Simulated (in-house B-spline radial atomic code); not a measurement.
Excitations of Bh7+ by several methods

Full response, energies in eV; labels give the largest channel, * marks a mixed state, a dash one above the method's threshold, and an imaginary frequency an unstable closed-shell reference. Computed with an all-electron radial atomic-structure program (B-spline basis): linear response of the closed shell [Rn] 5f14 with each method's own kernel (bare exchange for TDHF, static screening on G0W0 levels for BSE, the adiabatic kernel for functionals); scalar-relativistic (spin-free one-electron X2C), finite nucleus, no spin-orbit coupling, no double excitations, S, P, D and F terms only; shells from n = 4 respond. Only terms of natural parity with L up to 3 were computed.

Spin-orbit coupling is strong here, so these LS terms don't match observed levels.

| method | 5f → 6d 3P | 5f → 6d 3F | 5f → 6d 1F | α (bohr³) |
| --- | --- | --- | --- | --- |
| TDHF | 42.07 | 44.08 | 45.59 | 2.448 |
| BSE on G0W0@HF | 42.05 | 43.64 | 44.70 | 2.389 |
| LDA VWN5 | 41.09 | 41.55 | 42.26 | 2.461 |
| PBE | 41.04 | 41.56 | 42.36 | 2.472 |
| PBE0 | 41.51 | 42.43 | 43.34 | 2.461 |
| B3LYP (VWN-RPA) | 41.13 | 41.91 | 42.76 | 2.466 |
| CAM-B3LYP | 40.99 | 41.77 | 42.61 | 2.467 |
| LC-wPBE | 40.90 | 41.46 | 42.29 | 2.474 |
| wB97X | ? | ? | ? | ? |
| HSE06 | 41.49 | 42.41 | 43.32 | 2.464 |
| BHandHLYP | 41.55 | 42.81 | 43.82 | 2.457 |
| BLYP | ? | ? | ? | ? |
| PBEsol | 41.10 | 41.62 | 42.41 | 2.467 |
| BP86 | 41.18 | 41.67 | 42.49 | 2.469 |
| LDA exchange-only | 40.39 | 40.97 | 41.76 | 2.478 |
| B97-1 | 41.52 | 42.32 | 43.15 | 2.461 |
| RPBE | 41.06 | 41.58 | 42.41 | 2.473 |
| OLYP | 41.48 | 42.11 | 42.97 | 2.451 |

(1) What does wB97X give?

(2) What does BLYP give?

## Answers

(1) 5f → 6d 3P: 41.67; 5f → 6d 3F: 42.44; 5f → 6d 1F: 43.28; α: 2.467 (eV, bohr³).

(2) 5f → 6d 3P: 40.66; 5f → 6d 3F: 41.13; 5f → 6d 1F: 41.93; α: 2.476 (eV, bohr³).

Time and hardware: 18 timed runs behind this needed 2.9 to 5.1 s of wall time each (median 4.2 s), on one thread of Intel Xeon 6975P-C (Granite Rapids). The hosts were shared, so the times are rough.
